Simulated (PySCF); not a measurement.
Predicted microwave data (PBE0/pcSseg-1 in PySCF (dipole) on a GFN2-xTB geometry, gas phase) for one isomer of C7H9FN2:

```
Rotational constants : A = 2534, B = 919.2, C = 869.1 MHz
Dipole components    : |μa| = 2.02 D, |μb| = 1.68 D, |μc| = 0.33 D
Inertial defect      : -167.77 u·Å²
κ                    : -0.94
```

Question: Which structure is it? (One computed conformer of each.)
A. `[CH3:1][NH:2][NH:3][c:4]1[cH:5][cH:6][c:7]([F:8])[cH:9][cH:10]1` with C1–N2–N3–C4 91°, N2–N3–C4–C5 23°
B. `[CH3:1][CH:2]([CH3:3])[c:4]1[cH:5][n:6][n:7][c:8]([F:9])[cH:10]1` with C1–C2–C4–C5 -63°
C. `[CH3:1][NH:2][NH:3][c:4]1[cH:5][cH:6][cH:7][c:8]([F:9])[cH:10]1` with C1–N2–N3–C4 -92°, N2–N3–C4–C5 -23°
D. `[CH3:1][CH2:2][C@@H:3]([F:4])[c:5]1[cH:6][n:7][cH:8][n:9][cH:10]1` with C1–C2–C3–F4 -64°, C2–C3–C5–C6 -102°

Answer: D. It is CC[C@@H](F)c1cncnc1, a near-prolate asymmetric top, point group C1. The candidates at the same level (rigid rotor, commonest isotopes):

```json
{"SMILES": "CNNc1cccc(F)c1", "A (MHz)": "3030", "B (MHz)": "756.3", "C (MHz)": "649.0", "μa (D)": "3.66", "μb (D)": "0.71", "μc (D)": "0.45", "Δ (u·Å²)": "-56.34", "point group": "C1", "rotor": "near-prolate asymmetric top"}
{"SMILES": "CNNc1ccc(F)cc1", "A (MHz)": "3750", "B (MHz)": "691.2", "C (MHz)": "625.1", "μa (D)": "4.07", "μb (D)": "1.13", "μc (D)": "0.69", "Δ (u·Å²)": "-57.44", "point group": "C1", "rotor": "near-prolate asymmetric top"}
{"SMILES": "CC(C)c1cnnc(F)c1", "A (MHz)": "2745", "B (MHz)": "833.0", "C (MHz)": "740.3", "μa (D)": "4.83", "μb (D)": "2.64", "μc (D)": "0.05", "Δ (u·Å²)": "-108.12", "point group": "near Cs", "rotor": "near-prolate asymmetric top"}
{"SMILES": "CC[C@@H](F)c1cncnc1", "A (MHz)": "2534", "B (MHz)": "919.2", "C (MHz)": "869.1", "μa (D)": "2.02", "μb (D)": "1.68", "μc (D)": "0.33", "Δ (u·Å²)": "-167.77", "point group": "C1", "rotor": "near-prolate asymmetric top"}
```

`CC(C)c1cnnc(F)c1` has C 15 % too low; `CNNc1ccc(F)cc1` has A 48 % too high; `CNNc1cccc(F)c1` has C 25 % too low. No structure here is proved a minimum.

Time and hardware: 4 timed runs behind this (PBE0/pcSseg-1 NMR shielding; inputs of 19 atoms) took 40 s to 1.7 min of wall time each, on one thread of Arm Neoverse N1 (where recorded). Some hosts were shared, so the times are rough.
